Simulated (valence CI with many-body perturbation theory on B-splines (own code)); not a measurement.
Forbidden lines of At⁷⁹⁺

Calculated by valence CI with perturbative core correlation (CI+MBPT): four valence electrons over a frozen Dirac-Fock core [He], a basis of 11 s, 11 p, 9 d, 7 f, 5 g, 2 h, 1 i functions for each j, with the one-electron correlation potential Σ1 (screened to all orders), the two-electron term Σ2, the three-electron term Σ3, Breit, model QED; selected single and double excitations, second order for the rest (own B-spline code, finite nucleus).

The last digits are not significant, and no measured levels were compared; by estimate large intervals hold to a few tenths of a per cent, small ones and those within an open d or f shell to about a per cent. Among the levels kept, up to 270 cm⁻¹ of a level comes from second order outside the variational space, and about a tenth of that is noise between levels of different J, which matters for small intervals.

Lines 51 to 62 of 62 in falling wavelength, among levels below 1382.1 Ry, chosen from the decays that carry over 1 % of a level's rate. Wavelengths and rates use the calculated energies. Electric multipoles are in the length gauge, E1 and E2 with the static RPA response of the core. S is in atomic units (e²a₀⁴ for E2 and M2, e²a₀⁶ for E3), for M1 in squared Bohr magnetons. Weak lines are less certain than strong ones. Lines between different terms over intervals too small for the method are left out, as are lines whose strength nearly cancels. The highest levels of a list are the least certain.

Levels are named by their leading jj configuration (3d3/2^4 stands for four electrons in 3d with j = 3/2), which in mixed levels can hold well under half, so a name can repeat and another be missing. Letters in brackets count levels of one name in rising energy.

| λ vac (nm) | Upper | Lower | Type | A (s⁻¹) | S (a.u.) |
| --- | --- | --- | --- | --- | --- |
| 0.07962 | (2s^2 2p3/2 3p3/2) J=0 | (2s^2 2p1/2 2p3/2) J=2 | E2 | 4.28e+12 | 1.22e-06 |
| 0.07854 | (2s^2 2p3/2 3d5/2) J=4 | (2s^2 2p1/2 2p3/2) J=2 | M2 | 2.37e+11 | 5.70e-07 |
| 0.07805 | (2s 2p1/2 2p3/2 3d3/2) J=3 [a] | (2s^2 2p1/2 2p3/2) J=1 | E2 | 1.19e+13 | 2.16e-05 |
| 0.07796 | (2s 2p1/2 2p3/2 3d3/2) J=4 | (2s^2 2p1/2 2p3/2) J=2 | E2 | 1.65e+13 | 3.81e-05 |
| 0.07792 | (2s 2p1/2^2 3d3/2) J=2 | (2s^2 2p1/2^2) J=0 | E2 | 1.76e+13 | 2.25e-05 |
| 0.07755 | (2s 2p1/2 2p3/2 3d3/2) J=2 [c] | (2s^2 2p1/2 2p3/2) J=2 | E2 | 4.33e+12 | 5.43e-06 |
| 0.07753 | (2s 2p1/2 2p3/2 3d3/2) J=3 [c] | (2s^2 2p1/2 2p3/2) J=2 | E2 | 7.94e+12 | 1.39e-05 |
| 0.07747 | (2s 2p1/2 2p3/2 3d3/2) J=2 [c] | (2s^2 2p1/2 2p3/2) J=1 | E2 | 6.66e+12 | 8.30e-06 |
| 0.07745 | (2s 2p1/2 2p3/2 3d3/2) J=3 [c] | (2s^2 2p1/2 2p3/2) J=1 | E2 | 2.78e+12 | 4.84e-06 |
| 0.07742 | (2s 2p1/2 2p3/2 3d3/2) J=1 [c] | (2s^2 2p1/2 2p3/2) J=1 | E2 | 1.25e+13 | 9.33e-06 |
| 0.07726 | (2s 2p1/2 2p3/2 3d5/2) J=4 | (2s^2 2p1/2 2p3/2) J=2 | E2 | 1.31e+12 | 2.90e-06 |
| 0.07684 | (2s 2p1/2^2 3d5/2) J=2 | (2s^2 2p1/2^2) J=0 | E2 | 3.37e+13 | 4.03e-05 |

The calculation behind this took 3.3 min (wall time) on one thread of Arm Neoverse V2. The host was shared, so the time is rough.
